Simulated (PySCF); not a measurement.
One formula, C6H8F4, several structures.

PySCF, B3LYP/def2-SVPD, density fitting, gas phase; each molecule at its own PBE0-D3(BJ)/def2-SVP geometry, one conformer. Singlet excitations by full TDDFT with frozen cores, triplets by Tamm–Dancoff TDDFT and ionisation energies by ΔSCF, from the lowest of the holes tried. 

Torsions of the conformers computed, which needn't be the lowest (atom-mapped SMILES):
- `[F:1][CH2:2]/[CH:3]=[CH:4]/[CH2:5][CH2:6][C:7]([F:8])([F:9])[F:10]`: F1–C2–C3–C4 1°, C3–C4–C5–C6 119°, C4–C5–C6–C7 179°, C5–C6–C7–F8 60°
- `[F:1][CH2:2][C@@H:3]1[CH2:4][CH2:5][C@@H:6]1[C:7]([F:8])([F:9])[F:10]`: F1–C2–C3–C4 -67°, C5–C6–C7–F8 72°
- `[F:1][CH2:2][C@@H:3]1[CH2:4][CH2:5][C@H:6]1[C:7]([F:8])([F:9])[F:10]`: F1–C2–C3–C4 51°, C5–C6–C7–F8 -70°
- `[F:1][CH2:2]/[CH:3]=[CH:4]\[CH2:5][CH2:6][C:7]([F:8])([F:9])[F:10]`: F1–C2–C3–C4 -143°, C3–C4–C5–C6 -107°, C4–C5–C6–C7 66°, C5–C6–C7–F8 49°
- `[CH3:1][C@:2]1([F:3])[CH2:4][C@@H:5]([C:6]([F:7])([F:8])[F:9])[CH2:10]1`: C4–C5–C6–F7 -67°
- `[CH3:1]/[C:2](=[CH:3]\[CH2:4][F:5])[CH2:6][C:7]([F:8])([F:9])[F:10]`: C2–C3–C4–F5 137°, C1–C2–C6–C7 73°, C2–C6–C7–F8 57°
- `[CH3:1]/[CH:2]=[C:3](/[CH2:4][F:5])[CH2:6][C:7]([F:8])([F:9])[F:10]`: C2–C3–C4–F5 128°, C2–C3–C6–C7 90°, C3–C6–C7–F8 178°
- `[CH3:1][C@:2]1([F:3])[CH2:4][C@H:5]([C:6]([F:7])([F:8])[F:9])[CH2:10]1`: C4–C5–C6–F7 68°

The conformers of `FC(F)[C@H]1[C@H](F)CC[C@@H]1F` and `FC(F)[C@@H]1[C@H](F)CC[C@@H]1F` aren't listed.

Reference: `FC/C=C/CCC(F)(F)F`, with HOMO energy -7.42 eV, LUMO energy -0.28 eV, lowest singlet excitation 6.80 eV, lowest triplet excitation 4.41 eV, mean polarisability 79.0 au and vertical ionisation energy 9.69 eV.

Changes against it:

```
                      molecule  Δ electronic energy (kcal/mol)  Δ HOMO energy (eV)  Δ LUMO energy (eV)  Δ lowest singlet excitation (eV)  Δ lowest triplet excitation (eV)  Δ mean polarisability (au)  Δ vertical ionisation energy (eV)
     FC[C@@H]1CC[C@H]1C(F)(F)F                            +2.7               -1.56               +0.62                             +1.60                             +3.82                        -6.7                              +1.38
           C/C(=C\CF)CC(F)(F)F                            -0.1               -0.08               -0.39                             -0.11                             -0.19                        -0.6                               0.00
 FC(F)[C@H]1[C@H](F)CC[C@@H]1F                            -6.2               -1.72               +0.58                             +1.77                             +3.96                        -7.9                              +1.53
           C/C=C(/CF)CC(F)(F)F                            -1.2               -0.07               -0.32                             -0.03                             -0.17                        -1.3                              -0.01
   C[C@]1(F)C[C@H](C(F)(F)F)C1                            -2.6               -1.38               +0.58                             +1.41                             +3.64                        -6.8                              +1.34
FC(F)[C@@H]1[C@H](F)CC[C@@H]1F                            -5.4               -1.83               +0.26                             +1.50                             +3.70                        -7.7                              +1.69
```

Rows whose labels were lost:

```csv
row,Δ electronic energy (kcal/mol),Δ HOMO energy (eV),Δ LUMO energy (eV),Δ lowest singlet excitation (eV),Δ lowest triplet excitation (eV),Δ mean polarisability (au),Δ vertical ionisation energy (eV)
P,-3.3,-1.50,+0.42,+1.35,+3.60,-6.5,+1.47
Q,+6.0,-1.42,+0.44,+1.25,+3.50,-7.0,+1.29
R,+3.0,-0.04,-0.22,-0.07,-0.12,-2.0,+0.04
```

Problem. Which row belongs to which of `FC[C@@H]1CC[C@@H]1C(F)(F)F`, `FC/C=C\CCC(F)(F)F` and `C[C@]1(F)C[C@@H](C(F)(F)F)C1`?

Solution. P = `C[C@]1(F)C[C@@H](C(F)(F)F)C1`, Q = `FC[C@@H]1CC[C@@H]1C(F)(F)F` and R = `FC/C=C\CCC(F)(F)F`. P and Q are told apart most clearly by the electronic energy (-3.3 against +6.0 kcal/mol); P and R are told apart most clearly by the lowest triplet excitation (+3.60 against -0.12 eV); Q and R are told apart most clearly by the lowest triplet excitation (+3.50 against -0.12 eV); P comes close to the labelled row of `C[C@]1(F)C[C@H](C(F)(F)F)C1` in every column; Q lies nearest to the labelled row of `FC[C@@H]1CC[C@H]1C(F)(F)F`; R lies nearest to the labelled row of `C/C(=C\CF)CC(F)(F)F`.

Problem. Which row has the smallest HOMO–LUMO gap and which the largest, and does the HOMO or the LUMO shift more there?

Solution. Smallest, counted from the reference: `C/C(=C\CF)CC(F)(F)F`, -0.31 eV (HOMO -0.08, LUMO -0.39), the larger shift being that of the LUMO. Largest: `FC(F)[C@H]1[C@H](F)CC[C@@H]1F`, +2.30 eV (HOMO -1.72, LUMO +0.58), the larger shift being that of the HOMO.

Problem. Fit a straight line for the change of the lowest singlet excitation against that of the lowest triplet excitation over the labelled rows, and test it on P, Q and R.

Solution. Over the 6 labelled rows the slope is 0.416 eV/eV, the intercept 0.00 eV, r = 1.00 and the standard error 0.087 eV. P: predicted +1.50, computed +1.35 eV; Q: predicted +1.46, computed +1.25 eV; R: predicted -0.05, computed -0.07 eV. The mean miss is 0.12 eV, against 0.55 eV for guessing the labelled rows' mean: the line carries over to these rows.

Timing: 10 timed runs behind this (TDDFT B3LYP/def2-SVPD; inputs of 18 atoms) needed 92 s to 16 min of wall time each (median 6 min), on one thread of Arm Neoverse N1 or Intel Xeon 6975P-C. The hosts were shared with other jobs.
